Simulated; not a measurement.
Values are calculated unless marked as measured or tabulated.
Cn, 112 electrons, occupied as [Rn] 5f14 6d10 7s2 (a chosen configuration; the ground configuration is not known). Level of theory: non-relativistic Kohn-Sham, PBE, spin-polarised, spherical densities, point nucleus; relativity is left out, which matters for an element this heavy (a radial shooting solver on a logarithmic mesh with Libxc functionals).

X-ray form factor f0, the Fourier transform of the density (f0(0) = 112):

sin(theta)/lambda (1/angstrom)  f0 (electrons)
0.05                                   110.427
0.1                                    106.420
0.15                                   101.231
0.2                                     95.683
0.25                                    90.182
0.3                                     84.944
0.4                                     75.640
0.5                                     67.937
0.6                                     61.499
0.8                                     51.116
1                                       43.185
1.25                                    36.133
1.5                                     31.163
2                                       23.420

The run behind this took 0.42 s on one thread (processor not recorded).
